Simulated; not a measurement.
Reactions of CH₇BGeSe, SMILES `B[CH2][GeH2][SeH]`.

Isolated molecules relaxed with PBE0-D4/def2-TZVP; ΔE leaves out vibrations. CBS: MP2 limit from def2 TZ/QZ plus the TZ coupled-cluster correction, frozen cores. This one scheme is used for every species. Functionals use def2-TZVPP. B3LYP here is the variant with VWN-RPA as its local correlation; programs differ in this. For Ge, Se outer-core shells are correlated without core-valence functions, which leaves a few kJ/mol of doubt a bond. Scalar relativity is left out up to krypton. One conformer a species, not always the lowest.

```json
{"reaction": "`B[CH2][GeH2][SeH]` + `[OH][Al]([Cl])[Cl]` → `B[O][Al]([Cl])[Cl]` + `[CH3][GeH2][SeH]`", "CCSD(T)/CBS(def2) (kJ/mol)": "-115"}
{"reaction": "`B[CH2][GeH2][SeH]` + H₂ → H₂Se + `B[CH2][GeH3]`", "CCSD(T)/CBS(def2) (kJ/mol)": "42"}
{"reaction": "`B[CH2][GeH2][SeH]` + NH₃ → `B[CH2][GeH2][NH2]` + H₂Se", "CCSD(T)/CBS(def2) (kJ/mol)": "60"}
{"reaction": "`B[CH2][GeH2][SeH]` + `C[O][AlH][NH2]` → `B[NH][AlH][O]C` + `[CH3][GeH2][SeH]`", "CCSD(T)/CBS(def2) (kJ/mol)": "?"}
{"reaction": "`B[CH2][GeH2][SeH]` + `C=O` → `O=[CH][GeH2][SeH]` + `BC`", "CCSD(T)/CBS(def2) (kJ/mol)": "31"}
{"reaction": "`B[CH2][GeH2][SeH]` + H₂ → `[CH3][GeH2][SeH]` + BH₃", "CCSD(T)/CBS(def2) (kJ/mol)": "7"}
{"reaction": "`B[CH2][GeH2][SeH]` + CH₄ → `B[CH2][GeH2][CH3]` + H₂Se", "CCSD(T)/CBS(def2) (kJ/mol)": "76"}
{"reaction": "`B[CH2][GeH2][SeH]` + `N=C(O)[SiH3]` → `B/N=C(/O)[SiH3]` + `[CH3][GeH2][SeH]`", "CCSD(T)/CBS(def2) (kJ/mol)": "-87"}
{"reaction": "`B[CH2][GeH2][SeH]` + HCl → `B[CH2][GeH2][Cl]` + H₂Se", "CCSD(T)/CBS(def2) (kJ/mol)": "?"}
{"reaction": "`B[CH2][GeH2][SeH]` + `[F][GeH2][SH]` → `BC[S][GeH2][F]` + `[GeH3][SeH]`", "CCSD(T)/CBS(def2) (kJ/mol)": "?"}
```

**Question.** Fill in the missing values. (Estimate.)

**Answer.** The program gave: `B[CH2][GeH2][SeH]` + `C[O][AlH][NH2]` → `B[NH][AlH][O]C` + `[CH3][GeH2][SeH]`: -104.1 kJ/mol; `B[CH2][GeH2][SeH]` + HCl → `B[CH2][GeH2][Cl]` + H₂Se: -13.0 kJ/mol; `B[CH2][GeH2][SeH]` + `[F][GeH2][SH]` → `BC[S][GeH2][F]` + `[GeH3][SeH]`: +65.9 kJ/mol.

Largest T1 diagnostic: 0.015, for `B/N=C(/O)[SiH3]`.

Wall times of runs on species here (2 to 13 atoms): PBE0-D4/def2-TZVPP single point (24 runs), 0.05 to 5.5 s each on 2 to 4 threads; PBE0-D4/def2-TZVP relaxation (24 runs), 0.15 s to 3.4 min each on 2 to 4 threads; CCSD(T)/def2-TZVPP single point (24 runs), 0.1 s to 5.1 min each on 2 to 4 threads, plus one NVIDIA H100 GPU for one of the runs; PBE0-D4/def2-TZVP vibrational analysis (18 runs), 0.15 s to 11 min each on 2 to 4 threads. They ran on various AMD EPYC, Arm Neoverse and Intel Xeon processors (where recorded). Some hosts and some GPUs were shared, and the program was a development build.
